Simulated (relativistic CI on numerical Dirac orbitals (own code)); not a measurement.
## Th⁴⁵⁺: computed level list

Calculated at this level of theory: Dirac-Coulomb-Breit CI, KLI orbitals optimised for each configuration, model QED (radiative potential, 1s self-energy scaled to tabulated hydrogen-like ionisation energies), unscaled Slater integrals (own radial code, finite nucleus).

CI space (outside the closed core [Ar] 3d10): 4s2.4p6.4d9, 4s2.4p6.4d8.4f, 4s2.4p5.4d10, 4s2.4p5.4d9.4f, 4s.4p6.4d10, 4s.4p6.4d9.4f, 4s2.4p6.4d8.5s, 4s2.4p6.4d7.4f.5s, 4s2.4p6.4d8.5p, 4s2.4p6.4d8.5d, 4s2.4p5.4d9.5s. Double excitations out of closed p, d and f shells are left out; levels of such configurations are missing from the list, as are those of other unlisted configurations, and high levels can miss mixing partners.

The lowest level is 4s2.4p6.4d9 2D_5/2, with 100 % of that term; Hund's rules for 4s2.4p6.4d9 give 2D with J = 5/2, in agreement.

| No. | Configuration | Term | J | E (cm⁻¹) | % | Lifetime (s) | jj configuration (%) |
| --- | --- | --- | --- | --- | --- | --- | --- |
| 1 | 4s2.4p6.4d9 | 2D | 5/2 | 0 | 100 |  | 4d5/2^5 (100) |
| 2 | 4s2.4p6.4d9 | 2D | 3/2 | 393594 | 100 | 1.02e-06 | 4d3/2^3 4d5/2^6 (100) |
| 3 | 4d8(3F).4f | 4F° | 5/2 | 2168680 | 28 | 1.20e-09 | 4d5/2^4 4f5/2 (99) |
| 4 | 4d8(3F).4f | 4P° | 3/2 | 2175715 | 32 | 6.04e-10 | 4d5/2^4 4f5/2 (90) |
| 5 | 4d8(3F).4f | 4F° | 7/2 | 2187398 | 44 | 5.77e-09 | 4d5/2^4 4f5/2 (92) |
| 6 | 4d8(3F).4f | 2I° | 13/2 | 2214605 | 43 |  | 4d5/2^4 4f5/2 (99) |
| 7 | 4d8(3F).4f | 4G° | 9/2 | 2222540 | 35 | 1.53e-04 | 4d5/2^4 4f5/2 (94) |
| 8 | 4d8(1D).4f | 2F° | 5/2 | 2222775 | 37 | 9.76e-10 | 4d5/2^4 4f5/2 (91) |
| 9 | 4d8(3F).4f | 4H° | 11/2 | 2238062 | 39 | 6.06e-03 | 4d5/2^4 4f5/2 (96) |
| 10 | 4d8(1D).4f | 2G° | 7/2 | 2258891 | 32 | 2.02e-09 | 4d5/2^4 4f5/2 (92) |
| 11 | 4d8(1D).4f | 2D° | 3/2 | 2265339 | 46 | 1.06e-10 | 4d5/2^4 4f5/2 (51) |
| 12 | 4s2.4p5.4d10 | 2P° | 3/2 | 2266907 | 35 | 2.80e-11 | 4d5/2^4 4f5/2 (50) |
| 13 | 4d8(1D).4f | 2H° | 9/2 | 2287636 | 38 | 1.51e-04 | 4d5/2^4 4f5/2 (94) |
| 14 | 4d8(1D).4f | 2P° | 1/2 | 2295898 | 48 | 1.45e-08 | 4d5/2^4 4f5/2 (98) |
| 15 | 4d8(3F).4f | 4I° | 15/2 | 2301913 | 84 | 1.18e-04 | 4d5/2^4 4f7/2 (100) |
| 16 | 4d8(3F).4f | 2P° | 1/2 | 2304320 | 49 | 8.77e-10 | 4d5/2^4 4f7/2 (98) |
| 17 | 4d8(3F).4f | 2G° | 9/2 | 2311140 | 53 | 6.09e-06 | 4d5/2^4 4f7/2 (91) |
| 18 | 4d8(3F).4f | 4H° | 13/2 | 2325209 | 70 | 9.56e-05 | 4d5/2^4 4f7/2 (99) |
| 19 | 4d8(3F).4f | 2F° | 7/2 | 2346157 | 47 | 1.39e-09 | 4d5/2^4 4f7/2 (92) |
| 20 | 4d8(1D).4f | 2H° | 11/2 | 2351738 | 46 | 4.45e-05 | 4d5/2^4 4f7/2 (96) |
| 21 | 4d8(1S).4f | 2F° | 5/2 | 2359116 | 44 | 1.07e-08 | 4d5/2^4 4f5/2 (78) |
| 22 | 4d8(1D).4f | 2G° | 9/2 | 2391730 | 44 | 3.25e-05 | 4d5/2^4 4f7/2 (96) |
| 23 | 4d8(3F).4f | 4G° | 11/2 | 2415664 | 49 | 3.10e-05 | 4d5/2^4 4f7/2 (98) |
| 24 | 4d8(1D).4f | 2D° | 5/2 | 2419634 | 40 | 4.07e-10 | 4d5/2^4 4f7/2 (76) |
| 25 | 4d8(1G).4f | 2D° | 3/2 | 2432353 | 35 | 8.99e-12 | 4d5/2^4 4f7/2 (86) |
| 26 | 4d8(1D).4f | 2P° | 3/2 | 2434201 | 29 | 4.98e-12 | 4d5/2^4 4f7/2 (55) |
| 27 | 4d8(3F).4f | 4G° | 7/2 | 2453746 | 30 | 3.09e-12 | 4d5/2^4 4f7/2 (59) |
| 28 | 4d8(3F).4f | 4F° | 5/2 | 2462176 | 24 | 2.81e-12 | 4d5/2^4 4f7/2 (63) |
| 29 | 4d8(1S).4f | 2F° | 7/2 | 2489457 | 47 | 3.96e-10 | 4d5/2^4 4f7/2 (97) |
| 30 | 4d8(3P).4f | 4F° | 3/2 | 2540885 | 77 | 2.08e-09 | 4d3/2^3 4d5/2^5 4f5/2 (96) |
| 31 | 4d8(3F).4f | 4D° | 1/2 | 2570217 | 46 | 2.63e-09 | 4d3/2^3 4d5/2^5 4f5/2 (96) |
| 32 | 4d8(3P).4f | 4F° | 5/2 | 2575086 | 37 | 1.71e-10 | 4d3/2^3 4d5/2^5 4f5/2 (92) |
| 33 | 4d8(3F).4f | 4I° | 11/2 | 2594782 | 61 | 8.30e-07 | 4d3/2^3 4d5/2^5 4f5/2 (98) |
| 34 | 4d8(3F).4f | 4D° | 3/2 | 2595941 | 37 | 1.11e-10 | 4d3/2^3 4d5/2^5 4f5/2 (94) |
| 35 | 4d8(3F).4f | 4H° | 9/2 | 2600854 | 46 | 8.46e-07 | 4d3/2^3 4d5/2^5 4f5/2 (97) |
| 36 | 4d8(3F).4f | 4H° | 7/2 | 2606931 | 33 | 1.39e-10 | 4d3/2^3 4d5/2^5 4f5/2 (96) |
| 37 | 4d8(1G).4f | 2K° | 13/2 | 2619673 | 79 | 3.11e-06 | 4d3/2^3 4d5/2^5 4f5/2 (98) |
| 38 | 4d8(3P).4f | 2G° | 9/2 | 2637500 | 33 | 1.53e-06 | 4d3/2^3 4d5/2^5 4f5/2 (95) |
| 39 | 4d8(1G).4f | 2D° | 5/2 | 2640722 | 39 | 9.61e-10 | 4d3/2^3 4d5/2^5 4f5/2 (94) |
| 40 | 4d8(3P).4f | 4D° | 1/2 | 2650870 | 59 | 4.55e-10 | 4d3/2^3 4d5/2^5 4f5/2 (82) |
| 41 | 4d8(1G).4f | 2F° | 7/2 | 2660961 | 49 | 7.96e-11 | 4d3/2^3 4d5/2^5 4f5/2 (88) |
| 42 | 4d8(3P).4f | 4F° | 9/2 | 2678560 | 45 | 1.26e-06 | 4d3/2^3 4d5/2^5 4f7/2 (95) |
| 43 | 4d8(3P).4f | 4D° | 3/2 | 2689779 | 53 | 8.94e-11 | 4d3/2^3 4d5/2^5 4f5/2 (81) |
| 44 | 4d8(1G).4f | 2P° | 1/2 | 2692366 | 35 | 1.18e-10 | 4d3/2^3 4d5/2^5 4f7/2 (89) |
| 45 | 4d8(3F).4f | 4I° | 13/2 | 2697151 | 55 | 7.48e-07 | 4d3/2^3 4d5/2^5 4f7/2 (99) |
| 46 | 4d8(3P).4f | 2D° | 5/2 | 2698654 | 27 | 6.02e-11 | 4d3/2^3 4d5/2^5 4f5/2 (71) |
| 47 | 4d8(3F).4f | 2G° | 7/2 | 2699707 | 31 | 4.77e-10 | 4d3/2^3 4d5/2^5 4f7/2 (77) |
| 48 | 4d8(1G).4f | 2I° | 11/2 | 2706874 | 47 | 1.40e-06 | 4d3/2^3 4d5/2^5 4f5/2 (58) |
| 49 | 4d8(1G).4f | 2D° | 3/2 | 2707241 | 32 | 2.45e-10 | 4d3/2^3 4d5/2^5 4f7/2 (90) |
| 50 | 4d8(3P).4f | 4G° | 7/2 | 2716750 | 41 | 2.34e-10 | 4d3/2^3 4d5/2^5 4f5/2 (78) |
| 51 | 4d8(3F).4f | 2H° | 11/2 | 2720226 | 35 | 1.08e-06 | 4d3/2^3 4d5/2^5 4f7/2 (59) |
| 52 | 4d8(3P).4f | 4D° | 5/2 | 2724502 | 41 | 2.90e-10 | 4d3/2^3 4d5/2^5 4f7/2 (78) |
| 53 | 4d8(1G).4f | 2H° | 9/2 | 2725103 | 42 | 1.68e-06 | 4d3/2^3 4d5/2^5 4f5/2 (79) |
| 54 | 4d8(1G).4f | 2K° | 15/2 | 2725455 | 84 | 2.78e-06 | 4d3/2^3 4d5/2^5 4f7/2 (100) |
| 55 | 4d8(1G).4f | 2G° | 7/2 | 2741731 | 34 | 3.92e-09 | 4d3/2^3 4d5/2^5 4f7/2 (91) |
| 56 | 4d8(3P).4f | 2F° | 5/2 | 2747893 | 58 | 1.73e-10 | 4d3/2^3 4d5/2^5 4f7/2 (92) |
| 57 | 4d8(3P).4f | 4G° | 11/2 | 2754255 | 39 | 1.24e-06 | 4d3/2^3 4d5/2^5 4f7/2 (99) |
| 58 | 4d8(3F).4f | 2H° | 9/2 | 2760521 | 41 | 1.05e-06 | 4d3/2^3 4d5/2^5 4f7/2 (81) |
| 59 | 4d8(3P).4f | 2D° | 3/2 | 2792266 | 57 | 2.13e-10 | 4d3/2^3 4d5/2^5 4f7/2 (86) |
| 60 | 4d8(3P).4f | 4G° | 9/2 | 2809490 | 53 | 1.05e-06 | 4d3/2^3 4d5/2^5 4f7/2 (99) |
| 61 | 4d8(1G).4f | 2I° | 13/2 | 2814281 | 87 | 2.24e-06 | 4d3/2^3 4d5/2^5 4f7/2 (98) |
| 62 | 4d8(3P).4f | 4D° | 7/2 | 2814356 | 46 | 1.01e-07 | 4d3/2^3 4d5/2^5 4f7/2 (99) |
| 63 | 4d8(3P).4f | 2D° | 5/2 | 2826321 | 53 | 1.20e-10 | 4d3/2^3 4d5/2^5 4f7/2 (92) |
| 64 | 4d8(1G).4f | 2G° | 9/2 | 2828181 | 62 | 2.33e-06 | 4d3/2^3 4d5/2^5 4f7/2 (98) |
| 65 | 4d8(1G).4f | 2G° | 7/2 | 2829135 | 48 | 2.71e-09 | 4d3/2^3 4d5/2^5 4f7/2 (95) |
| 66 | 4d8(1G).4f | 2H° | 11/2 | 2831323 | 70 | 2.24e-06 | 4d3/2^3 4d5/2^5 4f7/2 (98) |
| 67 | 4d8(3F).4f | 4G° | 5/2 | 2853881 | 38 | 2.52e-12 | 4d3/2^3 4d5/2^5 4f7/2 (61) |
| 68 | 4d8(1G).4f | 2D° | 3/2 | 2898728 | 39 | 1.83e-12 | 4d3/2^3 4d5/2^5 4f7/2 (56) |
| 69 | 4d8(1G).4f | 2P° | 1/2 | 2910276 | 61 | 1.31e-12 | 4d3/2^3 4d5/2^5 4f7/2 (55) |
| 70 | 4d8(1D).4f | 2G° | 7/2 | 2998269 | 48 | 1.64e-10 | 4d3/2^2 4d5/2^6 4f5/2 (98) |

Energies count from the lowest computed level; ° marks odd parity; lifetimes are radiative, by E1, M1, E2, M2, E3 decay to levels of this space only; some are left blank where a channel outside the calculation adds to the decay or the decay crosses a small, uncertain gap. Percentages are summed over parent terms; the parents shown are those of the largest component, closed shells are left out there. Filled j subshells are mostly left out of the jj labels.

The mean weight of the leading LS term, summed over parents, in these 70 levels is 48 %, and that of the leading jj configuration (from the same eigenvectors) 87 %, so jj coupling describes them better and the LS labels are nominal.

At this charge energies of transitions that change n are usually good to better than 1 %, and those within a shell (Δn = 0) to a few per cent.

LS names give the leading component of a level, which can be under half, so a name can repeat, a term be missing and a line seem to break the LS rules.

Time and hardware: the run behind this took 0.75 s (wall time) on one thread of Arm Neoverse V2. The host was shared, so the time is rough.
